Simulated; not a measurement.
A set of 12 reactions (ligand exchange), with CCSD(T)/CBS values in kJ/mol:

```json
{"reaction": "`C[SiH](O)[Si](O)(F)F` + CH₃OH → `CO[SiH](C)O` + `O[SiH](F)F`", "ΔE": "-133.7"}
{"reaction": "`C[CH2][In]([F])[SH]` + `CNC` → `C[CH2][In]([SH])[N](C)C` + H–F", "ΔE": "55.3"}
{"reaction": "`[CH3][GeH2][C]#C[SiH](C)F` + H₂Se → `C[SiH](F)[SeH]` + `C#[C][GeH2][CH3]`", "ΔE": "-25.0"}
{"reaction": "`NC1=C[SiH]1[SiH3]` + `C=CN[SiH2]Cl` → `C=CN([SiH3])[SiH2]Cl` + `NC1=C[SiH2]1`", "ΔE": "-34.4"}
{"reaction": "`C[SiH2][SiH2]Br` + `CBN` → `CBN[SiH2]C` + `[SiH3]Br`", "ΔE": "-40.8"}
{"reaction": "`C=C[SiH2]S[SiH](F)F` + `N[SiH](Cl)Cl` → `F[SiH](F)N[SiH](Cl)Cl` + `C=C[SiH2]S`", "ΔE": "-8.8"}
{"reaction": "`O[SiH2][SiH2]F` + `N=C(N)S` → `N=C(S)N[SiH2]F` + `O[SiH3]`", "ΔE": "-87.9"}
{"reaction": "`B[AsH]CO` + `C[SiH](O)Br` → `BO[SiH](C)Br` + `OC[AsH2]`", "ΔE": "-108.5"}
{"reaction": "`F[SiH2]OC[SiH3]` + NH₃ → `N[SiH2]OC[SiH3]` + H–F", "ΔE": "88.3"}
{"reaction": "`CB(O)[SiH]1CO1` + H₂Te → `[TeH][SiH]1CO1` + `CBO`", "ΔE": "-87.7"}
{"reaction": "`C=C[SiH](F)N[SiH2]Cl` + H–F → `C=C[SiH](F)N[SiH2]F` + HCl", "ΔE": "-41.1"}
{"reaction": "`[OH][Y]([OH])[F]` + NH₃ → `[NH2][Y]([OH])[F]` + H₂O", "ΔE": "74.7"}
```

Gas-phase electronic energies from the program, PBE0-D4/def2-TZVP geometries. CCSD(T)/CBS adds triple-zeta CCSD(T) − MP2 to the extrapolated MP2 energy (def2 sets, frozen cores). This one scheme is used for every species. Functionals use def2-TZVPP. B3LYP here is the variant with VWN-RPA as its local correlation; programs differ in this. def2 core potentials past Kr. For As, Br, Ge, In, Se, Te, Y outer-core shells are correlated without core-valence functions, which leaves a few kJ/mol of doubt a bond. Scalar relativity is left out up to krypton. One conformer a species, not always the lowest.

Question: Give the mean, mean absolute and largest difference (level minus CCSD(T)/CBS, kJ/mol) for: r2SCAN-D4, PBE0-D4, B3LYP-D4, ωB97X-V, ωB97M-V, PBE, PBE0, B3LYP, CCSD/def2-TZVPP, CCSD(T)/def2-TZVPP, MP2/def2-QZVPP, SCS-MP2/def2-QZVPP, HF/CBS(def2), MP2/CBS(def2). (Best estimate.)

Answer: Computed: 
```
             level  mean  mean absolute  largest
         r2SCAN-D4   5.5            6.2     19.0
           PBE0-D4   7.9            9.2     19.3
          B3LYP-D4   3.6            6.0     16.1
           ωB97X-V   4.1            5.3     18.4
           ωB97M-V   0.9            3.6     15.2
               PBE  12.6           13.1     30.9
              PBE0   9.0            9.7     22.7
             B3LYP   5.7            9.6     32.6
   CCSD/def2-TZVPP  -0.4            3.7      7.2
CCSD(T)/def2-TZVPP  -0.2            2.6      8.0
    MP2/def2-QZVPP  -3.8            5.2    -10.2
SCS-MP2/def2-QZVPP  -3.2            5.4     -9.9
      HF/CBS(def2)  -2.1           14.5     43.1
     MP2/CBS(def2)  -3.5            5.9    -13.1
```

The largest T1 diagnostic in the set is 0.015, for `CB(O)[SiH]1CO1` (customary mark 0.02).

CCSD(T)/CBS is a level of theory with its own doubt, and the functionals carry their triple-zeta basis error, so these figures describe this set and don't rank the functionals.

Wall times of runs on species here (2 to 19 atoms): PBE0-D4/def2-TZVPP single point (45 runs), 0.15 to 13 s each on 2 to 4 threads, plus one NVIDIA H100 GPU for 9 of the runs; r2SCAN-D4/def2-TZVPP single point (45 runs), 0.45 to 18 s each on 2 to 4 threads, plus one NVIDIA H100 GPU for 9 of the runs; wB97X-V/def2-TZVPP single point (45 runs), 0.4 to 17 s each on 2 to 4 threads, plus one NVIDIA H100 GPU for 9 of the runs; wB97M-V/def2-TZVPP single point (45 runs), 0.55 to 25 s each on 2 to 4 threads, plus one NVIDIA H100 GPU for 9 of the runs; CCSD(T)/def2-TZVPP single point (45 runs), 0.25 s to 19 min each on 2 to 4 threads, plus one NVIDIA H100 GPU for 12 of the runs; PBE0-D4/def2-TZVP vibrational analysis (29 runs), 0.8 s to 6.2 min each on 2 to 4 threads, plus one NVIDIA H100 GPU for one of the runs. They ran on various AMD EPYC, Arm Neoverse and Intel Xeon processors (where recorded). Some hosts and some GPUs were shared with other jobs. The program was a development build.
